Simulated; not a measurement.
Reaction (ligand exchange at a B–C bond): `CCB(C)F` + HI → `CB(F)I` + ethane

Calculated with an electronic-structure code (gas phase, PBE0-D4/def2-TZVP geometries, no zero-point term in ΔE). CCSD(T)/CBS adds triple-zeta CCSD(T) − MP2 to the extrapolated MP2 energy (def2 sets, frozen cores). This one scheme is used for every species. Functionals use def2-TZVPP. B3LYP here is the variant with VWN-RPA as its local correlation; programs differ in this. def2 core potentials past Kr. For I outer-core shells are correlated without core-valence functions, which leaves a few kJ/mol of doubt a bond. One conformer a species, not always the lowest.

| level | ΔE (kJ/mol) |
| --- | --- |
| B3LYP-D4 | -63.3 |
| BHLYP-D4 | -62.5 |
| r2SCANh | -66.3 |
| CAM-B3LYP | -57.4 |
| CCSD(T)/def2-SVP | -59.1 |
| MP2/def2-TZVPP | -71.6 |
| CCSD/def2-TZVPP | -60.0 |
| MP2/CBS(def2) | -74.8 |

(1) What does CCSD(T)/CBS give? (Estimate.)

Largest T1 diagnostic among the species: 0.011.

Answers

(1) Computed: -65.5 kJ/mol. The listed levels differ from it by 2.2, 3.0, -0.8, 8.1, 6.4, -6.1, 5.5, -9.3 kJ/mol.

Leaving LDA and LC-ωPBE aside and taking each functional with its dispersion term where it has one, the values, not all of them listed here, spread over 9.8 kJ/mol, from PBE-QIDH to CAM-B3LYP-D4. LDA lies +8.8 kJ/mol from PBE without D4. At CCSD(T), def2-SVP lies +6.4 kJ/mol from the extrapolated value and def2-TZVPP +3.2 kJ/mol. From BLYP to BHLYP (50 % exact exchange), in def2-TZVPP and without D4, ΔE moves by +4.8 kJ/mol.

CCSD(T)/CBS has its own doubt, a few kJ/mol and more with outer-core shells, so smaller differences from it don't rank the levels.

Wall-clock times of runs on species here (2 to 13 atoms): PBE0-D4/def2-TZVPP single point (4 runs), 0.35 to 2.8 s each; B3LYP-D4/def2-TZVPP single point (4 runs), 0.4 to 4.1 s each; LC-wPBE/def2-TZVPP single point (2 runs), 2.1 to 2.8 s each; PBE0-D4/def2-TZVP vibrational analysis (4 runs), 3.6 s to 2.4 min each. They ran on 2 to 4 threads of Intel Xeon at 2.6 GHz (where recorded). Some hosts were shared, so the times are rough. The program was a development build.
